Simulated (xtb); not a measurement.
xtb input (GFN2-xTB):

```bash
xtb mol.xyz --gfn 2 --sp --chrg 0 --uhf 0
```
mol.xyz:
```
13

C     -2.15143778     1.40227088     0.48785555
C     -1.40577889     0.30666472     0.61460469
C     -1.96986206    -1.07597376     0.47270184
C      0.05285081     0.40735692     0.92146963
Se     1.24200904    -0.15555830    -0.58147423
H     -3.21135058     1.34396538     0.27519798
H     -1.72566421     2.39283757     0.58993748
H     -1.50442578    -1.59700319    -0.36758867
H     -1.77055379    -1.67120174     1.36910179
H     -3.04593594    -1.05248698     0.30717214
H      0.34997688     1.43393990     1.12218928
H      0.33764842    -0.20869171     1.77283555
H      1.18736485    -1.59428952    -0.27851170
```

Output:

```
           -------------------------------------------------
          |                Calculation Setup                |
           -------------------------------------------------

           -------------------------------------------------
          |                 G F N 2 - x T B                 |
           -------------------------------------------------

        Reference                      10.1021/acs.jctc.8b01176
      * Hamiltonian:
        H0-scaling (s, p, d)           1.850000    2.230000    2.230000
        zeta-weighting                 0.500000
      * Dispersion:
        s8                             2.700000
        a1                             0.520000
        a2                             5.000000
        s9                             5.000000
      * Repulsion:
        kExp                           1.500000    1.000000
        rExp                           1.000000
      * Coulomb:
        alpha                          2.000000
        third order                    shell-resolved
        anisotropic                    true
        a3                             3.000000
        a5                             4.000000
        cn-shift                       1.200000
        cn-exp                         4.000000
        max-rad                        5.000000

          ...................................................
          :                      SETUP                      :
          :.................................................:
          :  # basis functions                  34          :
          :  # atomic orbitals                  33          :
          :  # shells                           19          :
          :  # electrons                        30          :
          :  max. iterations                   250          :
          :  Hamiltonian                  GFN2-xTB          :
          :  restarted?                      false          :
          :  GBSA solvation                  false          :
          :  PC potential                    false          :
          :  electronic temp.          300.0000000     K    :
          :  accuracy                    1.0000000          :
          :  -> integral cutoff          0.2500000E+02      :
          :  -> integral neglect         0.1000000E-07      :
          :  -> SCF convergence          0.1000000E-05 Eh   :
          :  -> wf. convergence          0.1000000E-03 e    :
          :  Broyden damping             0.4000000          :
          :  net charge                          0          :
          :  unpaired electrons                  0          :
          ...................................................

 iter      E             dE          RMSdq      gap      omega  full diag
   1    -15.9523476 -0.159523E+02  0.454E+00    4.05       0.0  T
   2    -15.9824750 -0.301274E-01  0.318E+00    3.61       1.0  T
   3    -15.9850088 -0.253381E-02  0.156E+00    3.55       1.0  T
   4    -15.9863608 -0.135200E-02  0.749E-01    3.54       1.0  T
   5    -15.9902656 -0.390480E-02  0.235E-01    3.50       1.0  T
   6    -15.9903353 -0.696774E-04  0.122E-01    3.50       1.0  T
   7    -15.9903531 -0.178620E-04  0.448E-02    3.50       1.0  T
   8    -15.9903545 -0.138113E-05  0.774E-03    3.50       3.6  T
   9    -15.9903546 -0.710371E-07  0.330E-03    3.50       8.4  T
  10    -15.9903546 -0.420275E-08  0.665E-04    3.50      41.7  T
  11    -15.9903546 -0.652063E-09  0.228E-04    3.50     121.8  T

   *** convergence criteria satisfied after 11 iterations ***

         #    Occupation            Energy/Eh            Energy/eV
      -------------------------------------------------------------
         1        2.0000           -0.7438676             -20.2417
       ...           ...                  ...                  ...
         9        2.0000           -0.4810527             -13.0901
        10        2.0000           -0.4638149             -12.6210
        11        2.0000           -0.4547486             -12.3743
        12        2.0000           -0.4517718             -12.2933
        13        2.0000           -0.4448161             -12.1041
        14        2.0000           -0.4010545             -10.9132
        15        2.0000           -0.3700503             -10.0696 (HOMO)
        16                         -0.2414504              -6.5702 (LUMO)
        17                         -0.1930736              -5.2538
        18                         -0.1480323              -4.0282
        19                         -0.0181393              -0.4936
        20                          0.0356989               0.9714
       ...                                ...                  ...
        33                          0.8175129              22.2457
      -------------------------------------------------------------
                  HL-Gap            0.1285999 Eh            3.4994 eV
             Fermi-level           -0.3057503 Eh           -8.3199 eV

 SCC (total)                   0 d,  0 h,  0 min,  0.011 sec
 SCC setup                      ...        0 min,  0.000 sec (  0.641%)
 Dispersion                     ...        0 min,  0.000 sec (  0.531%)
 classical contributions        ...        0 min,  0.000 sec (  0.135%)
 integral evaluation            ...        0 min,  0.001 sec (  8.991%)
 iterations                     ...        0 min,  0.005 sec ( 41.976%)
 molecular gradient             ...        0 min,  0.005 sec ( 46.861%)
 printout                       ...        0 min,  0.000 sec (  0.766%)

         :::::::::::::::::::::::::::::::::::::::::::::::::::::
         ::                     SUMMARY                     ::
         :::::::::::::::::::::::::::::::::::::::::::::::::::::
         :: total energy             -15.779661126506 Eh    ::
         :: gradient norm              0.014257985187 Eh/a0 ::
         :: HOMO-LUMO gap              3.499381760582 eV    ::
         ::.................................................::
         :: SCC energy               -15.990339474680 Eh    ::
         :: -> isotropic ES            0.004510750316 Eh    ::
         :: -> anisotropic ES          0.002320912936 Eh    ::
         :: -> anisotropic XC          0.010608673266 Eh    ::
         :: -> dispersion             -0.008209316127 Eh    ::
         :: repulsion energy           0.210678348174 Eh    ::
         :: add. restraining           0.000000000000 Eh    ::
         :: total charge               0.000000000000 e     ::
         :::::::::::::::::::::::::::::::::::::::::::::::::::::

           -------------------------------------------------
          |                Property Printout                |
           -------------------------------------------------

    * Orbital Energies and Occupations

         #    Occupation            Energy/Eh            Energy/eV
      -------------------------------------------------------------
         1        2.0000           -0.7438676             -20.2417
       ...           ...                  ...                  ...
         3        2.0000           -0.6045892             -16.4517
         4        2.0000           -0.5974513             -16.2575
         5        2.0000           -0.5470655             -14.8864
         6        2.0000           -0.5182260             -14.1016
         7        2.0000           -0.5098025             -13.8724
         8        2.0000           -0.4988731             -13.5750
         9        2.0000           -0.4810527             -13.0901
        10        2.0000           -0.4638149             -12.6210
        11        2.0000           -0.4547486             -12.3743
        12        2.0000           -0.4517718             -12.2933
        13        2.0000           -0.4448161             -12.1041
        14        2.0000           -0.4010545             -10.9132
        15        2.0000           -0.3700503             -10.0696 (HOMO)
        16                         -0.2414504              -6.5702 (LUMO)
        17                         -0.1930736              -5.2538
        18                         -0.1480323              -4.0282
        19                         -0.0181393              -0.4936
        20                          0.0356989               0.9714
        21                          0.0400578               1.0900
        22                          0.0893469               2.4313
        23                          0.1227416               3.3400
        24                          0.1615084               4.3949
        25                          0.1802589               4.9051
        26                          0.1878483               5.1116
       ...                                ...                  ...
        33                          0.8175129              22.2457
      -------------------------------------------------------------
                  HL-Gap            0.1285999 Eh            3.4994 eV
             Fermi-level           -0.3057503 Eh           -8.3199 eV

     #   Z          covCN         q      C6AA      α(0)
     1   6 C        2.844    -0.099    30.480     9.048
     2   6 C        2.955     0.021    27.528     8.606
     3   6 C        3.756    -0.107    22.598     6.778
     4   6 C        3.796    -0.017    20.877     6.506
     5  34 Se       1.902    -0.269   244.911    27.270
     6   1 H        0.925     0.041     2.432     2.439
     7   1 H        0.925     0.036     2.500     2.473
     8   1 H        0.924     0.056     2.241     2.341
     9   1 H        0.924     0.043     2.406     2.426
    10   1 H        0.925     0.046     2.369     2.407
    11   1 H        0.925     0.055     2.254     2.348
    12   1 H        0.925     0.058     2.217     2.329
    13   1 H        0.922     0.133     1.514     1.924

 Mol. C6AA /au·bohr⁶  :       2263.356159
 Mol. C8AA /au·bohr⁸  :      78889.642672
 Mol. α(0) /au        :         76.893435

Wiberg/Mayer (AO) data.
largest (>0.10) Wiberg bond orders for each atom

 ---------------------------------------------------------------------------
     #   Z sym  total        # sym  WBO       # sym  WBO       # sym  WBO
 ---------------------------------------------------------------------------
     1   6 C    3.990 --     2 C    1.902     7 H    0.975     6 H    0.975
     2   6 C    3.987 --     1 C    1.902     4 C    1.032     3 C    1.028
     3   6 C    3.996 --     2 C    1.028    10 H    0.984     9 H    0.972
                             8 H    0.963
     4   6 C    3.980 --     2 C    1.032     5 Se   0.986    11 H    0.962
                            12 H    0.955
     5  34 Se   2.093 --     4 C    0.986    13 H    0.970
     6   1 H    0.998 --     1 C    0.975
     7   1 H    0.999 --     1 C    0.975
     8   1 H    0.997 --     3 C    0.963
     9   1 H    0.998 --     3 C    0.972
    10   1 H    0.998 --     3 C    0.984
    11   1 H    0.997 --     4 C    0.962
    12   1 H    0.997 --     4 C    0.955
    13   1 H    0.982 --     5 Se   0.970
 ---------------------------------------------------------------------------

Topologies differ in total number of bonds
Writing topology from bond orders to xtbtopo.mol

molecular dipole:
                 x           y           z       tot (Debye)
 q only:       -0.456      -0.369       0.509
   full:       -0.571      -0.240       0.684       2.347
molecular quadrupole (traceless):
                xx          xy          yy          xz          yz          zz
 q only:       -1.061      -0.160       1.864       1.076       0.387      -0.803
  q+dip:       -1.611       0.280       3.588       2.533      -0.295      -1.977
   full:       -2.309       0.167       3.580       1.390      -0.093      -1.271

           -------------------------------------------------
          | TOTAL ENERGY              -15.779661126506 Eh   |
          | GRADIENT NORM               0.014257985187 Eh/α |
Note: The following floating-point exceptions are signalling: IEEE_UNDERFLOW_FLAG IEEE_DENORMAL
normal termination of xtb
          | HOMO-LUMO GAP               3.499381760582 eV   |
           -------------------------------------------------

------------------------------------------------------------------------
------------------------------------------------------------------------
 total:
 SCF:
```
